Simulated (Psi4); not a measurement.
C₄H₄N, charge -1 (pyrrole deprotonated at carbon 3, with N–H kept; not the more stable N-deprotonated pyrrolide), singlet, geometry from GFN2-xTB (a gas-phase anion, which may not be bound at this level).

Psi4 was given this input:
```
memory 2 GB

molecule {
-1 1
  H    -0.02361208   -0.00903330    2.11033186
  N    -0.01195216    0.01503237    1.09704447
  C     0.01575145    1.13269334    0.24842767
  C    -0.02097855   -1.08973227    0.28483805
  C     0.02524534    0.80457479   -1.08776751
  C     0.00064455   -0.64671222   -1.00864412
  H     0.02635805    2.11162462    0.73353758
  H    -0.04212282   -2.08743635    0.71986259
  H    -0.00093481   -1.32532347   -1.86416783
}

set basis 6-31g

energy('mp2.5')
print_variables()
```

Question: Give the total energy at the level MP2.5/6-31G (Psi4).

Answer: -208.4972 Eh

Question: Give the MP2 correlation energy at the level MP2.5/6-31G.

Answer: -0.4654 Eh

Question: What number of basis functions does MP2.5/6-31G give?

Answer: 53

Question: Give the nuclear repulsion energy at the level MP2.5/6-31G.

Answer: 151.4540 Eh

A gas-phase anion may not be bound at this level; its values then depend on the basis.
